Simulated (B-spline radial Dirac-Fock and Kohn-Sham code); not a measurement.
# Total and shell-resolved photoionisation of Bk⁴⁺

System: the Bk⁴⁺ ion in the configuration [Rn] 5f7.

The computed values come from an atomic code on a B-spline grid: Dirac-Hartree-Slater photoionisation with all multipoles and Dirac-Fock thresholds.

Computed thresholds (eV): K 131603.4, L1 25321.0, L2 24425.0, L3 19489.1, M1 6609.2, M2 6202.7, M3 5040.3, M4 4410.3, M5 4184.6, N1 1810.1, N2 1623.3, N3 1309.5, N4 1014.5, N5 957.9, N6 567.6, N7 552.7, O1 459.5, O2 382.2, O3 304.3, O4 188.0, O5 176.2, O6 53.80, O7 52.16, P1 107.1, P2 80.93, P3 66.31.

| photon energy (eV) | total (b) | K (%) | L (%) | M (%) | N (%) | O (%) | P (%) |
| --- | --- | --- | --- | --- | --- | --- | --- |
| 115 | 7.299e+06 | – | – | – | – | 90.9 | 9.1 |
| 135 | 3.765e+06 | – | – | – | – | 87.9 | 12.1 |
| 626 | 3.616e+06 | – | – | – | 81.7 | 17.2 | 1.1 |
| 973 | 3.140e+06 | – | – | – | 87.2 | 12.1 | 0.7 |
| 1880 | 1.053e+06 | – | – | – | 86.7 | 12.5 | 0.8 |
| 1960 | 964300 | – | – | – | 86.5 | 12.7 | 0.8 |
| 4700 | 430000 | – | – | 68.8 | 25.8 | 4.9 | 0.4 |
| 6320 | 252300 | – | – | 73.9 | 21.3 | 4.4 | 0.4 |
| 9700 | 91020 | – | – | 74.7 | 20.3 | 4.5 | 0.5 |
| 12900 | 44200 | – | – | 74.6 | 20.2 | 4.6 | 0.6 |
| 16400 | 23910 | – | – | 74.4 | 20.2 | 4.8 | 0.6 |
| 17100 | 21470 | – | – | 74.4 | 20.2 | 4.8 | 0.6 |
| 18900 | 16600 | – | – | 74.4 | 20.2 | 4.8 | 0.7 |
| 23000 | 22900 | – | 56.4 | 32.4 | 8.8 | 2.1 | 0.3 |
| 25100 | 25780 | – | 69.2 | 22.9 | 6.2 | 1.5 | 0.2 |
| 29500 | 19810 | – | 73.7 | 19.5 | 5.3 | 1.3 | 0.2 |
| 43000 | 7534 | – | 74.4 | 18.9 | 5.2 | 1.3 | 0.2 |
| 80100 | 1460 | – | 74.9 | 18.5 | 5.1 | 1.3 | 0.2 |
| 96200 | 895.6 | – | 74.9 | 18.5 | 5.1 | 1.3 | 0.2 |
| 124000 | 454.0 | – | 75.0 | 18.4 | 5.1 | 1.3 | 0.2 |

Run: 14 s of CPU time on 1 thread of Intel(R) Xeon(R) Platinum 8259CL CPU @ 2.50GHz (shared host), peak memory 0.48 GiB.
